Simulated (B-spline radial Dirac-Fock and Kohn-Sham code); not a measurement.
## U⁷⁰⁺: scattering cross sections and density moments

System: U⁷⁰⁺ in the configuration 1s2 2s2 2p6 3s2 3p6 3d4.

Input file task.json (cfg lists n, l and occupation; rrms is the nuclear radius in fm):

```json
{"items": [{
  "Z": 92,
  "q": 70,
  "cfg": [[1, 0, 2], [2, 0, 2], [2, 1, 6], [3, 0, 2], [3, 1, 6], [3, 2, 4]],
  "A": 238,
  "rrms": 5.8571,
  "do": ["scatter"],
  "s": [0.0, 0.05, 0.1, 0.15, 0.2, 0.25, 0.3, 0.35, 0.4, 0.45, 0.5, 0.6, 0.7, 0.8, 0.9, 1.0, 1.1, 1.2, 1.4, 1.6, 1.8, 2.0, 2.5, 3.0, 3.5, 4.0, 5.0, 6.0],
  "pz": [0, 0.1, 0.14, 0.21, 0.3, 0.44, 0.63, 0.91, 1.3, 1.9, 2.8, 4.0, 5.8, 8.4, 12.0, 17.0, 25.0, 37.0, 53.0, 76.0, 110.0],
  "hv_scatter": [1000, 5000, 10000, 20000, 30000, 200000, 500000, 1000000]
}]}
```

Command: `python xray_run.py task.json out`

Level of theory: Dirac-Fock orbitals of the configuration average with a finite nucleus; a radial finite-basis atomic code.

- Sum of ⟨r⟩: 2.105 bohr
- Sum of ⟨r²⟩: 0.2928 bohr²
- Sum of ⟨1/r⟩: 583.46 per bohr
- Langevin diamagnetic susceptibility: -0.232 × 10⁻⁶ cm³/mol
- Lamb shielding (α²/3)Σ⟨1/r⟩: 10360 ppm

Coherent scattering is the Thomson cross section weighted by f₀², without anomalous dispersion; incoherent scattering is Klein-Nishina weighted by S. The Lamb formula is the non-relativistic shielding expression. Electron correlation is left out. A dash stands where the photon energy is too low for the approximation behind that column; near and below the binding energies the other columns are rough too.

| hν (keV) | coherent (b) | incoherent (b) | incoherent per electron (b) |
| --- | --- | --- | --- |
| 1 | 321.8 | – | – |
| 5 | 316.9 | – | – |
| 10 | 302.5 | – | – |
| 20 | 255.0 | – | – |
| 30 | 200.9 | – | – |
| 200 | 16.89 | 6.852 | 0.311 |
| 500 | 3.450 | 5.792 | 0.263 |
| 1000 | 0.9408 | 4.465 | 0.203 |

Incoherent scattering overtakes coherent scattering between 200 and 500 keV.

Values without a named source are computed, but for edge energies of neutral atoms, which are taken from tables.
